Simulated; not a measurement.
Two isomers of C2H6AlFO: A = `C[O][Al]([CH3])[F]`, B = `C[CH2][Al]([OH])[F]`.

Calculated with an electronic-structure code (gas phase, PBE0-D4/def2-TZVP geometries, no zero-point term in ΔE). CCSD(T)/CBS is the MP2 limit (def2-TZVPP, def2-QZVPP) plus CCSD(T) − MP2 in def2-TZVPP, frozen cores. DFT in def2-TZVPP. One conformer a species, not always the lowest.

Q: Which isomer does CCSD(T)/CBS put lower? Give the gap. (Best estimate.)

A: the program gave: B, by 43.9 kJ/mol.

Q: Give E(B) − E(A) in kJ/mol with B2PLYP, PBE-D4, HF/def2-TZVPP, BLYP-D4, MP2/def2-TZVPP, CCSD(T)/def2-SVP, ωB97M-V. (Best estimate.)

A: Computed: B2PLYP -37.5, PBE-D4 -40.0, HF/def2-TZVPP -29.0, BLYP-D4 -34.3, MP2/def2-TZVPP -46.6, CCSD(T)/def2-SVP -34.3, ωB97M-V -39.9. None reverses the order clearly.

Q: Does the order hold for the free energy at 298.15 K (harmonic terms from PBE0-D4)? (An estimate is asked.)

A: The calculation gave: Yes: G(B) − G(A) = -38.7 kJ/mol, for one conformer each. Modes under 60 cm⁻¹, often nearly free rotors, make the harmonic entropy too high.

Largest T1 diagnostic: 0.012.

In def2-TZVPP, CCSD(T) changes the Hartree–Fock value by −12.5 kJ/mol (the triples alone add −1.0 kJ/mol) and MP2 changes it by −17.6 kJ/mol. At CCSD(T), def2-SVP lies +9.7 kJ/mol from the extrapolated value and def2-TZVPP +2.4 kJ/mol.

Wall-clock times of runs on species here (11 atoms): BLYP-D4/def2-TZVPP single point (2 runs), 1.4 to 1.7 s each; CCSD(T)/def2-SVP single point (2 runs), 3.4 to 3.7 s each; MP2/def2-QZVPP single point (2 runs), 14 to 16 s each; CCSD(T)/def2-TZVPP single point (2 runs), 1.8 to 1.9 min each. They ran on 4 threads of Arm Neoverse V2. The hosts were shared with other jobs. The program was a development build.
